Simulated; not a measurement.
System: BPH₃, charge -1, multiplicity 1. 
Coordinates optimised at B3LYP-D3(BJ)/def2-TZVP:
SMILES: [BH-]P
```xyz
5

B     -0.4366    -0.7697    -1.1062
H      0.3490    -1.7016    -1.1904
P      0.1375     0.3107     0.2871
H     -0.9201     1.0489     0.8672
H      0.6912    -0.1591     1.5470
```
Charge -1, spin multiplicity 1.

Parts of the frozen-core correlation energy in cc-pV(D+d)Z (hartree). Frozen orbitals: 6; correlated occupied orbitals by spin: 6 and 6; virtual: 40 and 40.

| term | value |
|---|---|
| reference (HF) | -367.05856 |
| MP2 opposite-spin | -0.17554 |
| MP2 same-spin | -0.04381 |
| CCSD correlation | -0.25985 |
| (T) | -0.00921 |
| CCSDT minus CCSD(T) | -0.00141 |
| T1 diagnostic | 0.022 |
| largest doubles amplitude | 0.086 |
